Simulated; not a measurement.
Input file:

```yaml
crystal:
  periodic: [false, false, false]
  atoms:
    - { symbol: Al, position_ang: [-1.017889, -0.298398, -0.652274] }
    - { symbol: F, position_ang: [0.264397, 0.267455, -1.682311] }
    - { symbol: H, position_ang: [-1.31348, -1.837836, -0.730424] }
    - { symbol: H, position_ang: [-2.060504, 0.782157, -0.15778] }
    - { symbol: H, position_ang: [1.808524, 0.321785, -0.148582] }
    - { symbol: O, position_ang: [1.756225, 0.098968, 0.78484] }
    - { symbol: O, position_ang: [0.380796, 0.005294, 0.96394] }
    - { symbol: H, position_ang: [0.181932, 0.660575, 1.622492] }
magnetization:
  spin_polarized: true
basis:
  gaussian: { orbitals: def2-SVP }
hamiltonian:
  xc: hf
relax:
  f_tol: 0.03
  max_steps: 50
```

Launched with:

```bash
$ dft run input.yaml --threads 2 --pin off --max-ram 3072MiB --backend cpu --events-out ev --progress --plain --runs-dir out
```

Hardware: 2 threads of Arm Neoverse V2 (shared host).

Q: Roughly how long does this run take, and how much memory?

A: 5.2 s, with a peak of 0.17 GiB, for 6 ionic steps.
